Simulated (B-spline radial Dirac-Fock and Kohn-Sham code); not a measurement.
EELS cross sections of the U M1 edge

System: the U atom in the configuration [Rn] 5f3 6d1 7s2. Method: the first Born approximation with generalised oscillator strengths from a Dirac-Hartree-Slater potential (longitudinal and transverse terms; continuum final states only, so no white lines or fine structure). Computed with a B-spline atomic structure program. The edge is taken at 5548.0 eV (tabulated value).

Edge shape dσ/dE in barn per eV:

| E − edge (eV) | 60 kV, 10 mrad | 80 kV, 100 mrad | 100 kV, 100 mrad |
| --- | --- | --- | --- |
| 1 | 0.00108 | 0.0495 | 0.0495 |
| 3 | 0.00106 | 0.0489 | 0.0491 |
| 6 | 0.00104 | 0.0489 | 0.0492 |
| 10 | 0.00103 | 0.0492 | 0.0498 |
| 15 | 0.00102 | 0.0496 | 0.0502 |
| 20 | 0.00102 | 0.0496 | 0.0503 |
| 30 | 0.00102 | 0.0496 | 0.0503 |
| 40 | 0.00101 | 0.0493 | 0.0500 |
| 50 | 0.00100 | 0.0490 | 0.0497 |
| 65 | 0.000988 | 0.0485 | 0.0492 |
| 80 | 0.000978 | 0.0481 | 0.0488 |
| 100 | 0.000965 | 0.0476 | 0.0483 |
| 125 | 0.000946 | 0.0469 | 0.0476 |
| 150 | 0.000928 | 0.0462 | 0.0470 |
| 200 | 0.000894 | 0.0449 | 0.0457 |
| 250 | 0.000861 | 0.0437 | 0.0444 |
| 300 | 0.000830 | 0.0424 | 0.0432 |

For the first setting the maximum lies 1 eV above the edge. The intensity 300 eV above the edge is 77 % of the maximum.
